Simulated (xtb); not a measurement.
xtb input:

```bash
xtb mol.xyz --gfn 2 --ohess tight --chrg 0 --uhf 0
```
mol.xyz:
```
11

O      2.50761500     0.37470878     0.32318774
C      1.53480155    -0.39965451     0.05225496
C      0.28454303     0.08124018    -0.50835880
C     -0.68127500     0.89502782     0.34588329
C     -1.03537308    -0.49748310    -0.00191025
F     -2.03818401    -0.66796774    -0.91749495
H      1.64980072    -1.53102297     0.31506759
H      0.37528895     0.28723550    -1.57129726
H     -1.22604788     1.67996254    -0.13926262
H     -0.36235870     1.13194942     1.40511796
H     -1.05030806    -1.28363464     0.76879359
```

Task: Which total energy does the run end on?

Result: -19.86046 Eh (GFN2-xTB).
